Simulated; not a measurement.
Reaction (ligand exchange at the Si–C bond): `S[SiH2]C[SeH]` + NH₃ → `N[SiH2]S` + `C[SeH]`

Calculated with an electronic-structure code (gas phase, PBE0-D4/def2-TZVP geometries, no zero-point term in ΔE). CCSD(T)/CBS adds triple-zeta CCSD(T) − MP2 to the extrapolated MP2 energy (def2 sets, frozen cores). This one scheme is used for every species. DFT in def2-TZVPP. For Se outer-core shells are correlated without core-valence functions, which leaves a few kJ/mol of doubt a bond. Scalar relativity is left out up to krypton. Each species was taken in one conformer, which may not be the lowest.

| level | ΔE (eV) |
| --- | --- |
| PBE | -0.53 |
| HF/def2-TZVPP | -0.74 |
| CCSD(T)/def2-TZVPP | -0.53 |
| MP2/CBS(def2) | -0.52 |

Problem. What does CCSD(T)/CBS give? (Estimate.)

Solution. Computed: -0.52 eV. The listed levels differ from it by -0.01, -0.22, -0.01, 0.00 eV.

Largest T1 diagnostic among the species: 0.010.

In def2-TZVPP, CCSD(T) changes the Hartree–Fock value by +0.21 eV (the triples alone add +0.03 eV) and MP2 changes it by +0.22 eV. The D4 term adds +0.07 eV with B3LYP and +0.04 eV with PBE0; it sums over pairs of atoms, weighted by their polarisabilities, and B3LYP, whose exchange is more repulsive, gets the larger term.

B3LYP here is the variant with VWN-RPA as its local correlation; programs differ in this.

CCSD(T)/CBS has its own doubt, a few kJ/mol and more with outer-core shells, so smaller differences from it don't rank the levels.

Wall times of runs on species here (4 to 10 atoms): PBE0-D4/def2-TZVPP single point (4 runs), 0.46 to 4 s each on 2 to 4 threads; PBE0-D4/def2-TZVP vibrational analysis (3 runs), 7.5 to 75 s each on 2 threads. They ran on AMD EPYC 7R13 or Arm Neoverse V1 (where recorded). Some hosts were shared, so the times are rough. The program was a development build.
